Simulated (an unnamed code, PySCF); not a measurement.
C₃H₁₀Si₂, SMILES [SiH3][C@H]1C[C@@H]1[SiH3]. Atoms are numbered in the order given.

```xyz
15

Si     2.2686     0.0180     0.3949
C      0.5636    -0.5122    -0.1525
C      0.0000     0.0000    -1.4523
C     -0.5636     0.5122    -0.1525
Si    -2.2686    -0.0180     0.3949
H      2.4954     1.4143    -0.0875
H      3.3254    -0.8704    -0.1748
H      2.3884    -0.0041     1.8833
H      0.2745    -1.5373     0.1142
H      0.6086     0.6875    -2.0496
H     -0.6086    -0.6875    -2.0496
H     -0.2745     1.5373     0.1142
H     -3.3254     0.8704    -0.1748
H     -2.4954    -1.4143    -0.0875
H     -2.3884     0.0041     1.8833
```
Charge 0, spin multiplicity 1.

Geometry: ωB97X-D3(BJ)/def2-SVP. The structure was generated by enumeration; whether it is a known compound was not checked.

Two levels are set side by side: PBE-D3(BJ)/def2-SVP (unnamed code) and ωB97X-D3(BJ)/def2-SVP (PySCF). Each level has its own optimised geometry; the coordinates shown are those of the second. Frequencies come from the Hessian of PySCF at each geometry. Differences are taken from unrounded values.

```json
[
 {"quantity": "mean bond length (Å)", "ωB97X-D3(BJ)": "1.441", "PBE-D3(BJ)": "1.452", "PBE-D3(BJ) minus ωB97X-D3(BJ)": "0.010"},
 {"quantity": "bond Si1–C2 (Å)", "ωB97X-D3(BJ)": "1.868", "PBE-D3(BJ)": "1.878", "PBE-D3(BJ) minus ωB97X-D3(BJ)": "0.011"},
 {"quantity": "bond C2–C3 (Å)", "ωB97X-D3(BJ)": "1.507", "PBE-D3(BJ)": "1.514", "PBE-D3(BJ) minus ωB97X-D3(BJ)": "0.008"},
 {"quantity": "bond C2–C4 (Å)", "ωB97X-D3(BJ)": "1.523", "PBE-D3(BJ)": "1.532", "PBE-D3(BJ) minus ωB97X-D3(BJ)": "0.009"},
 {"quantity": "bond C3–C4 (Å)", "ωB97X-D3(BJ)": "1.507", "PBE-D3(BJ)": "1.514", "PBE-D3(BJ) minus ωB97X-D3(BJ)": "0.008"},
 {"quantity": "bond C4–Si5 (Å)", "ωB97X-D3(BJ)": "1.868", "PBE-D3(BJ)": "1.878", "PBE-D3(BJ) minus ωB97X-D3(BJ)": "0.011"},
 {"quantity": "bond Si1–H6 (Å)", "ωB97X-D3(BJ)": "1.495", "PBE-D3(BJ)": "1.507", "PBE-D3(BJ) minus ωB97X-D3(BJ)": "0.013"},
 {"quantity": "bond Si1–H7 (Å)", "ωB97X-D3(BJ)": "1.494", "PBE-D3(BJ)": "1.506", "PBE-D3(BJ) minus ωB97X-D3(BJ)": "0.013"},
 {"quantity": "bond Si1–H8 (Å)", "ωB97X-D3(BJ)": "1.493", "PBE-D3(BJ)": "1.506", "PBE-D3(BJ) minus ωB97X-D3(BJ)": "0.012"},
 {"quantity": "bond C2–H9 (Å)", "ωB97X-D3(BJ)": "1.098", "PBE-D3(BJ)": "1.106", "PBE-D3(BJ) minus ωB97X-D3(BJ)": "0.008"},
 {"quantity": "bond C3–H10 (Å)", "ωB97X-D3(BJ)": "1.095", "PBE-D3(BJ)": "1.103", "PBE-D3(BJ) minus ωB97X-D3(BJ)": "0.007"},
 {"quantity": "bond C3–H11 (Å)", "ωB97X-D3(BJ)": "1.095", "PBE-D3(BJ)": "1.103", "PBE-D3(BJ) minus ωB97X-D3(BJ)": "0.007"},
 {"quantity": "bond C4–H12 (Å)", "ωB97X-D3(BJ)": "1.098", "PBE-D3(BJ)": "1.106", "PBE-D3(BJ) minus ωB97X-D3(BJ)": "0.008"},
 {"quantity": "bond Si5–H13 (Å)", "ωB97X-D3(BJ)": "1.494", "PBE-D3(BJ)": "1.506", "PBE-D3(BJ) minus ωB97X-D3(BJ)": "0.013"},
 {"quantity": "bond Si5–H14 (Å)", "ωB97X-D3(BJ)": "1.495", "PBE-D3(BJ)": "1.507", "PBE-D3(BJ) minus ωB97X-D3(BJ)": "0.013"},
 {"quantity": "bond Si5–H15 (Å)", "ωB97X-D3(BJ)": "1.493", "PBE-D3(BJ)": "1.506", "PBE-D3(BJ) minus ωB97X-D3(BJ)": "0.012"},
 {"quantity": "highest harmonic wavenumber (cm⁻¹)", "ωB97X-D3(BJ)": "3239", "PBE-D3(BJ)": "3137", "PBE-D3(BJ) minus ωB97X-D3(BJ)": "-102"},
 {"quantity": "mean harmonic wavenumber (cm⁻¹)", "ωB97X-D3(BJ)": "1271", "PBE-D3(BJ)": "1214", "PBE-D3(BJ) minus ωB97X-D3(BJ)": "-57"},
 {"quantity": "zero-point energy (kcal/mol)", "ωB97X-D3(BJ)": "70.86", "PBE-D3(BJ)": "67.70", "PBE-D3(BJ) minus ωB97X-D3(BJ)": "-3.16"}
]
```

Exact exchange shortens and stiffens bonds; PBE has none. Differences between two approximate levels are no errors against the true value.
